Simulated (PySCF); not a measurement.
C2H8Cl2GeSi

C2H8Cl2GeSi is a small molecule, neutral, singlet. The structure, one conformer, was relaxed in the gas phase by PBE0-D3(BJ)/def2-SVP. No frequency run checks that it is a minimum.

SMILES: [SiH3]C[C](Cl)(Cl)[GeH3]

Coordinates in Å:
```
C1     -0.627   -0.741   -0.404
C2      0.691   -0.931    0.316
Si3     1.990    0.447    0.141
Ge4    -1.834    0.674    0.308
Cl5    -0.335   -0.365   -2.142
Cl6    -1.577   -2.274   -0.301
H7      0.481   -1.083    1.389
H8      1.161   -1.864   -0.043
H9      1.390    1.787    0.414
H10     2.610    0.443   -1.213
H11     3.048    0.175    1.161
H12    -1.197    2.054    0.085
H13    -2.021    0.402    1.811
H14    -3.160    0.554   -0.448
```

Shieldings: GIAO PBE0/pcSseg-1. Shifts are against computed references at the same level: C TMS (σ 184.4 ppm), H TMS (σ 31.27 ppm), Si TMS (σ 352.0 ppm). Core levels by delta-SCF with SCAN, pcX-2 on the ionised atom and pcseg-1 elsewhere, spin-free X2C (2p3/2 is the spin-free 2p value less a third of a first-order spin-orbit splitting); from the vacuum level, for chosen atoms.

Give the NMR and core-level values of the distinct atoms.


| atoms | bonded to | σ (ppm) | δ (ppm) | core level (eV) |
| --- | --- | --- | --- | --- |
| C1 | 1 C + 2 Cl + 1 Ge | 91.3 | 93.1 | 1s 293.31 |
| C2 | 1 C + 1 Si + 2 H | 149.7 | 34.7 | 1s 290.91 |
| Si3 | 1 C + 3 H | 421.0 | -69.0 | 2p3/2 106.95 |
| Ge4 | 1 C + 3 H | 1494.0 | - | - |
| Cl5 | 1 C | 619.3 | - | 2p3/2 205.99 |
| Cl6 | 1 C | 550.8 | - | 2p3/2 205.83 |
| H7 | 1 C | 29.39 | 1.88 | - |
| H8 | 1 C | 28.88 | 2.38 | - |
| H9 H10 H11 | 1 Si | 27.29 | 3.98 | - |
| H12 H13 H14 | 1 Ge | 26.79 | 4.48 | - |

Values are those of this one static structure, with the three H of a rotating XH3 group averaged; atoms that internal rotation interchanges would show their mean in an NMR spectrum.

The core-hole state of C1 is spin-contaminated (⟨S²⟩ 0.79 against 0.75 for a pure doublet), so that value and differences from it are less sure.

Which of C1, C2 holds its core electrons tightest, and by how much against the loosest?

C1 (bonded to 1 C + 2 Cl + 1 Ge), by 2.40 eV over C2 (bonded to 1 C + 1 Si + 2 H).

By CAM-B3LYP/def2-SVPD (TDDFT singlets, Tamm-Dancoff triplets, ionisation by delta-SCF), where does absorption start, and what does vertical ionisation take?

The lowest singlet lies at 6.34 eV (f 0.014), the strongest of the first 6 at 7.28 eV (f 0.021), the lowest triplet at 5.70 eV; vertical ionisation takes 10.18 eV.

Shieldings and excitations lack spin-orbit coupling, which matters at and next to atoms heavier than Zn.
